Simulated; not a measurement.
Computed with an electronic-structure code on PBE0-D4/def2-TZVP structures; ΔE is electronic, products minus reactants. CCSD(T)/CBS is the MP2 limit (def2-TZVPP, def2-QZVPP) plus CCSD(T) − MP2 in def2-TZVPP, frozen cores. Functionals use def2-TZVPP. One conformer a species, not always the lowest.

Reaction (redistribution): `CB([SiH3])Cl` + `[OH][Al-]1([OH])[O]C(C(F)(F)F)=CC(C(F)(F)F)=[O+]1` → `C[B-]1(Cl)OC(C(F)(F)F)=CC(C(F)(F)F)=[O+]1` + `[OH][Al]([OH])[SiH3]`

`CB([SiH3])Cl`:

Cartesian coordinates in Å:
```
C 0.082 1.427 -0.705
B 0.252 -0.112 -0.599
Si -0.224 -1.215 1.033
Cl 0.886 -1.010 -1.972
H 0.459 1.929 0.193
H -0.995 1.644 -0.716
H 0.530 1.876 -1.593
H -1.110 -2.351 0.657
H -0.906 -0.409 2.084
H 1.025 -1.778 1.618
```

`[OH][Al-]1([OH])[O]C(C(F)(F)F)=CC(C(F)(F)F)=[O+]1`:

```xyz
19

O    -0.471    0.530    3.014
Al   -0.887    1.088    1.473
O    -1.928    2.404    1.284
O    -1.414   -0.374    0.486
C    -0.723   -1.010   -0.352
C    -1.428   -2.249   -0.920
F    -2.523   -1.876   -1.577
F    -0.647   -2.924   -1.760
F    -1.783   -3.063    0.066
C     0.551   -0.678   -0.793
C     1.156    0.479   -0.320
C     2.534    0.893   -0.853
F     2.432    2.052   -1.499
F     3.032   -0.011   -1.696
F     3.386    1.042    0.153
O     0.676    1.283    0.521
H    -0.794    0.919    3.823
H    -2.223    2.792    0.465
H     1.054   -1.297   -1.516
```

`C[B-]1(Cl)OC(C(F)(F)F)=CC(C(F)(F)F)=[O+]1`:

Cartesian coordinates in Å:
```
C -1.020 0.937 -2.510
B -0.012 0.799 -1.314
Cl 1.534 1.784 -1.431
O 0.424 -0.660 -1.132
C 0.734 -1.107 0.009
C 1.372 -2.496 -0.022
F 1.708 -2.895 1.202
F 0.513 -3.375 -0.529
F 2.462 -2.480 -0.776
C 0.477 -0.456 1.203
C -0.317 0.672 1.101
C -0.902 1.352 2.339
F -0.560 2.633 2.360
F -0.460 0.777 3.454
F -2.228 1.264 2.317
O -0.675 1.200 0.010
H -1.342 1.975 -2.624
H -1.911 0.321 -2.363
H -0.549 0.633 -3.447
H 0.755 -0.876 2.155
```

`[OH][Al]([OH])[SiH3]`:

```xyz
9

O     2.073   -0.271   -0.361
Al    0.386   -0.257   -0.518
O    -0.436   -0.809   -1.892
Si   -0.945    0.621    1.319
H     2.703   -0.578   -1.011
H    -0.047   -1.166   -2.688
H    -1.493    1.962    0.971
H    -0.140    0.768    2.562
H    -2.101   -0.269    1.617
```

| species | BHLYP energy (Eh) |
| --- | --- |
| `CB([SiH3])Cl` | -816.29465 |
| `[OH][Al-]1([OH])[O]C(C(F)(F)F)=CC(C(F)(F)F)=[O+]1` | -1334.95781 |
| `C[B-]1(Cl)OC(C(F)(F)F)=CC(C(F)(F)F)=[O+]1` | -1465.70921 |
| `[OH][Al]([OH])[SiH3]` | -685.50758 |

(1) Work out ΔE.

Largest T1 diagnostic among the species: 0.015.

Answers

(1) ΔE = (-1465.70921) + (-685.50758) − (-816.29465) − (-1334.95781) = 0.03567 Eh = +93.7 kJ/mol. CCSD(T)/CBS gives +77.4 kJ/mol.

From PBE to PBE0 (25 % exact exchange), in def2-TZVPP and without D4, ΔE moves by +5.8 kJ/mol. Leaving LDA and LC-ωPBE aside and taking each functional with its dispersion term where it has one, the values, not all of them listed here, spread over 28.3 kJ/mol, from PBE-D4 to BHLYP-D4. LDA lies −18.7 kJ/mol from PBE without D4. In def2-TZVPP, CCSD(T) changes the Hartree–Fock value by −36.4 kJ/mol (the triples alone add −6.1 kJ/mol) and MP2 changes it by −39.4 kJ/mol.

Wall times of runs on species here (9 to 20 atoms): LC-wPBE/def2-TZVPP single point (3 runs), 2.4 to 7.5 s each on 2 to 11 threads, plus one NVIDIA H100 GPU for 2 of the runs; PBE-D4/def2-TZVPP single point (4 runs), 2.6 to 8.5 s each on 2 to 11 threads, plus one NVIDIA H100 GPU for 2 of the runs; PBE0-D4/def2-TZVPP single point (4 runs), 2.2 to 18 s each on 2 to 11 threads, plus one NVIDIA H100 GPU for 2 of the runs; MP2/def2-QZVPP single point (4 runs), 6 to 53 s each on 2 to 11 threads, plus one NVIDIA H100 GPU for 2 of the runs; CCSD(T)/def2-TZVPP single point (4 runs), 96 s to 2.1 min each on 2 to 11 threads, plus one NVIDIA H100 GPU for 2 of the runs; PBE0-D4/def2-TZVP vibrational analysis (2 runs), 2.3 to 7.9 min each on 2 threads. They ran on AMD EPYC 7R13 or Arm Neoverse V1 (where recorded). Some hosts were shared, so the times are rough. The program was a development build.
